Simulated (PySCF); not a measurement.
Question: Give a PBE0-D3(BJ)/def2-SVP geometry of 3-fluoropyridine, `Fc1cccnc1`.

Answer: 
```xyz
11
C5H4FN angstrom
F      0.9082    0.0038    2.4056
C      0.4409   -0.0705    1.1643
C      0.1556    1.0869    0.4545
C     -0.3321    0.9382   -0.8412
C     -0.5055   -0.3489   -1.3512
N     -0.2270   -1.4497   -0.6575
C      0.2388   -1.3185    0.5786
H      0.3147    2.0646    0.9140
H     -0.5748    1.8125   -1.4490
H     -0.8875   -0.4932   -2.3676
H      0.4687   -2.2253    1.1495
```

Any rigid rotation of these coordinates is as good. Atoms count from 1 in this order. N6 (pyridine-type nitrogen) is bent (angle 118.5°). The 7 heavy atoms lie in one plane (0.000 Å rms). The 6-membered ring C2–C3–C4–C5–N6–C7 has internal angles of 117.3° to 123.1°; it is planar, 0.00 Å rms from its mean plane, widest ring torsion 0°.

Bonds between heavy atoms (Å): F1–C2 1.328, C2–C3 1.387, C3–C4 1.392, C4–C5 1.395, C5–N6 1.331, N6–C7 1.327, C2–C7 1.393.

Method used: PBE0-D3(BJ)/def2-SVP geometry optimisation, gas phase in PySCF 2.14.0.

Point group: Cs (every atom within 0.08 Å of its image). Not checked by PBE0-D3(BJ)/def2-SVP frequencies.

Timing: the PBE0-D3(BJ)/def2-SVP geometry optimisation behind this (11 atoms in its input) took 59 s (wall time) on one thread (processor not recorded).
